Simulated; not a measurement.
## Ligand exchange: SnH2Cl2 + C2H2Cl4 → SnH3Cl + C2HCl5

Species: SnH2Cl2 `[Cl][SnH2][Cl]`, singlet; C2H2Cl4 `ClC(Cl)C(Cl)Cl`, singlet; SnH3Cl `[Cl][SnH3]`, singlet; C2HCl5 (pentachloroethane) `ClC(Cl)C(Cl)(Cl)Cl`, singlet. The partners trade Cl for H: Sn–Cl and C–H bonds give way to Sn–H and C–Cl.

Shapes, held fixed at every level: PBE0-D4/def2-TZVP. Flexible molecules stand in one conformer, not always the lowest. Programs: an electronic-structure code. The zero-point and thermal change to 298 K, harmonic and unscaled (PBE0-D4/def2-TZVP), is -12.8 kJ/mol.

(1) Estimate ΔH(298 K) of this reaction.

## Answers

(1) The highest level, CCSD(T)/def2-TZVPP, gives ΔH(298 K) = +165.3 kJ/mol; the levels span +157.3 to +173.9. The column of differences is taken from that level and isn't an error. No measured value is set beside it here. For atoms past krypton def2 sets carry core potentials with scalar relativity. Outer-core shells of Sn are correlated, in sets that cover them unevenly.

```tsv
level	kind	ΔH(298 K) (kJ/mol)	less CCSD(T)/def2-TZVPP
r2SCAN-D4/def2-TZVPP	meta-GGA	+168.9	+3.6
B3LYP-D4/def2-TZVPP	global hybrid	+170.1	+4.8
r2SCAN0-D4/def2-TZVPP	global hybrid	+173.9	+8.6
wB97X-V/def2-TZVPP	range-separated hybrid	+167.8	+2.5
MP2/def2-SVP	perturbation theory	+157.3	-8.0
CCSD/def2-TZVPP	coupled cluster or CI	+171.7	+6.4
CCSD(T)/def2-TZVPP	coupled cluster or CI	+165.3	0.0
```

Cost: 28 timed runs behind this (inputs of 5 to 8 atoms) needed 0.65 s to 1.7 min of wall time each (median 6.3 s), on 2 to 4 threads of AMD EPYC 7R13 or Arm Neoverse V1 (where recorded), plus one NVIDIA H100 GPU for 7 of the runs. Some hosts and some GPUs were shared, and the program was a development build.
